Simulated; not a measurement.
Start from `C[SiH](S)[SeH]` and change one atom or group to get `C=C[SiH](C)S`.

PBE0-D4/def2-TZVP geometries, multiplicity 1. Each molecule was computed in one conformer, which needn't be the lowest.

Scalar relativity is left out up to krypton.

```tsv
property	`C[SiH](S)[SeH]`
HOMO energy (PBE/def2-TZVPP) / eV	-5.97
LUMO energy (ωB97M-V/def2-TZVPP) / eV	1.87
size of the dipole moment (B3LYP/def2-TZVPP) / D	2.17
LUMO energy (B3LYP/def2-TZVPP) / eV	-0.23
HOMO–LUMO gap (PBE0/def2-TZVPP) / eV	7.14
HOMO–LUMO gap (B3LYP/def2-TZVPP) / eV	6.63
```

What does the change do to each property? (Best estimate.)

Computed: 
| property | `C=C[SiH](C)S` | shift |
| --- | --- | --- |
| HOMO energy (PBE/def2-TZVPP) / eV | -5.99 | -0.02 |
| LUMO energy (ωB97M-V/def2-TZVPP) / eV | 1.44 | -0.43 |
| size of the dipole moment (B3LYP/def2-TZVPP) / D | 1.50 | -0.67 |
| LUMO energy (B3LYP/def2-TZVPP) / eV | -0.83 | -0.60 |
| HOMO–LUMO gap (PBE0/def2-TZVPP) / eV | 6.58 | -0.56 |
| HOMO–LUMO gap (B3LYP/def2-TZVPP) / eV | 6.13 | -0.50 |

With PBE0 the HOMO falls by 0.09 eV and the LUMO falls by 0.65 eV, so the gap narrows by about 0.56 eV. PBE moves the HOMO by -0.02 eV and ωB97M-V by -0.13 eV. Dipoles are sizes alone; their direction can turn.

B3LYP here is the variant with VWN-RPA as its local correlation; programs differ in this.

Spin–orbit coupling is left out; it splits and shifts lone-pair levels of the heavy atoms by tenths of an eV.

Positive LUMOs are unbound, so they and the gaps depend on the basis.

Wall times of runs on species here (10 to 13 atoms): PBE0-D4/def2-TZVPP single point (2 runs), 4.2 to 7 s each; B97M-V/def2-TZVPP single point, 19 s; wB97M-V/def2-TZVPP single point (2 runs), 15 to 25 s each; PBE0-D4/def2-TZVP relaxation (2 runs), 40 to 48 s each; PBE0-D4/def2-TZVP vibrational analysis, 6.3 min. They ran on 4 threads of Arm Neoverse N1 or Arm Neoverse V1. The hosts were shared with other jobs. The program was a development build.
